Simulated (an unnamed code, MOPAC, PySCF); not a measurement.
dilithium silole Li2[C4H4Si], neutral singlet in the gas phase. 

Z-matrix (Å, degrees):
```
C
H 1 1.1044
C 1 1.4399 2 125.23
H 3 1.1040 1 118.88 2 0.00
C 1 1.4430 2 122.09 3 -180.00
H 5 1.1044 1 122.09 2 0.00
C 5 1.4399 6 125.23 1 -180.00
H 7 1.1040 5 118.88 6 0.00
Si 3 1.9172 4 125.55 1 180.00
Li 1 2.0985 2 125.82 5 -87.25
Li 5 2.0985 6 125.82 1 -87.25
```
Charge 0, spin multiplicity 1.

All levels are single points at this geometry (PBE-D3(BJ)/def2-SVP); Pople sets use spherical d functions. Orbital energies aren't observables, and empty levels follow the basis.

PBE-D3(BJ)/def2-SVPD in the unnamed code gives HOMO (eV) = -4.33.

Q: Estimate the HOMO (eV) from each of these levels: B3LYP-D3(BJ)/def2-SVPD in the unnamed code; PBE0-D3(BJ)/def2-SVPD in the unnamed code; B3LYP/6-31G* in PySCF; HF/6-31G* in PySCF; AM1 in MOPAC; PM3 in MOPAC; PM6 in MOPAC; PM7 in MOPAC.

A: 
```tsv
level	HOMO (eV)
B3LYP-D3(BJ)/def2-SVPD in the unnamed code	-5.15
PBE0-D3(BJ)/def2-SVPD in the unnamed code	-5.33
B3LYP/6-31G* in PySCF	-5.07
HF/6-31G* in PySCF	-6.78
AM1 in MOPAC	-6.05
PM3 in MOPAC	-7.51
PM6 in MOPAC	-7.02
PM7 in MOPAC	-6.68
```
